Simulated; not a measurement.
Reactions of CH5FSn (`[CH3][SnH2][F]`).

Program: an electronic-structure code. Geometries: PBE0-D4/def2-TZVP. ΔE: electronic, gas phase. CCSD(T)/CBS adds triple-zeta CCSD(T) − MP2 to the extrapolated MP2 energy (def2 sets, frozen cores). This one scheme is used for every species. Double bonds are as drawn, so ΔE can hold a change between cis and trans. Functionals use def2-TZVPP. B3LYP here is the variant with VWN-RPA as its local correlation; programs differ in this. Elements past krypton have def2 core potentials. For As, Br, I, Sn outer-core shells are correlated without core-valence functions, which leaves a few kJ/mol of doubt a bond. Scalar relativity is left out up to krypton. Each species was taken in one conformer, which may not be the lowest.

```tsv
reaction	CCSD/CBS(def2) (kcal/mol)	B3LYP-D4 (kcal/mol)
`[CH3][SnH2][F]` + `[SiH3]N([SiH3])[Si]S` → `[CH3][SnH]([F])[SH]` + `[SiH]N([SiH3])[SiH3]`	4.7	6.9
`[CH3][SnH2][F]` + HBr → `[F][SnH2][Br]` + CH₄	-29.1	-29.8
`[CH3][SnH2][F]` + `C=CBCl` → `C=CB(C)Cl` + `[F][SnH3]`	-2.2	-3.6
`[CH3][SnH2][F]` + H–F → `[F][SnH2][F]` + CH₄	-16.9	-19.7
`[CH3][SnH2][F]` + `Cl[SiH2]BBr` → `[CH3][SnH2][SiH2]Cl` + `FBBr`	-28.0	-29.0
`[CH3][SnH2][F]` + `CCC(Cl)CCl` → `[CH3][SnH]([F])[CH2]Cl` + `CCCCl`	-2.6	-2.1
`[CH3][SnH2][F]` + HI → `[F][SnH2][I]` + CH₄	-31.0	-31.2
`[CH3][SnH2][F]` + `N=CO` → `[CH3][SnH2][O]C=N` + H–F	9.7	11.0
`[CH3][SnH2][F]` + `O/C=C(/O)[CH2][AlH2]` → `[CH3][SnH2][CH2][AlH2]` + `O/C=C(\O)F`	24.2	25.4
`[CH3][SnH2][F]` + `O[AsH2]` → `CO[AsH2]` + `[F][SnH3]`	20.1	17.0
```

Give the CCSD(T)/CBS values in the same order. (Best estimate.)

The calculation gave: 5.5, -28.8, -2.1, -16.7, -28.1, -2.5, -30.8, 8.6, 25.3, 20.3 kcal/mol.

Largest T1 diagnostic: 0.014, for `[CH3][SnH2][O]C=N`.

Wall-clock times of runs on species here (2 to 14 atoms): PBE0-D4/def2-TZVPP single point (27 runs), 0.15 to 19 s each on 2 to 4 threads, plus one NVIDIA H100 GPU for one of the runs; PBE0-D4/def2-TZVP vibrational analysis (22 runs), 1.2 s to 7.4 min each on 2 to 4 threads, plus one NVIDIA H100 GPU for one of the runs. They ran on various AMD EPYC, Arm Neoverse and Intel Xeon processors (where recorded). Some hosts and some GPUs were shared, and the program was a development build.
